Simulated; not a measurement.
Reaction (ligand exchange at the Si–N bond): `N[Si]Br` + CH₃OH → `CO[Si]Br` + NH₃

Gas-phase electronic energies from the program, PBE0-D4/def2-TZVP geometries. CCSD(T)/CBS is the MP2 limit (def2-TZVPP, def2-QZVPP) plus CCSD(T) − MP2 in def2-TZVPP, frozen cores. This one scheme is used for every species. DFT in def2-TZVPP. For Br outer-core shells are correlated without core-valence functions, which leaves a few kJ/mol of doubt a bond. Scalar relativity is left out up to krypton. One conformer a species, not always the lowest.

| species | BLYP energy (Eh) |
| --- | --- |
| `N[Si]Br` | -2919.70512 |
| CH₃OH | -115.73478 |
| `CO[Si]Br` | -2978.89416 |
| NH₃ | -56.56118 |

Work out ΔE.

ΔE = (-2978.89416) + (-56.56118) − (-2919.70512) − (-115.73478) = -0.01544 Eh = -40.5 kJ/mol. CCSD(T)/CBS gives -38.7 kJ/mol.

Largest T1 diagnostic among the species: 0.012.

From BLYP to BHLYP (50 % exact exchange), in def2-TZVPP and without D4, ΔE moves by +3.2 kJ/mol. At CCSD(T), def2-SVP lies +7.5 kJ/mol from the extrapolated value and def2-TZVPP −0.1 kJ/mol. In def2-TZVPP, CCSD(T) changes the Hartree–Fock value by −4.1 kJ/mol (the triples alone add −1.5 kJ/mol) and MP2 changes it by −5.5 kJ/mol.

Wall times of runs on species here (4 to 7 atoms): CCSD(T)/def2-SVP single point (4 runs), 0.51 to 6 s each on 2 to 4 threads; CCSD(T)/def2-QZVPP single point (2 runs), 10 to 87 s each on 2 threads. They ran on AMD EPYC 7R13 or Arm Neoverse V1 (where recorded). Some hosts were shared, and the program was a development build.
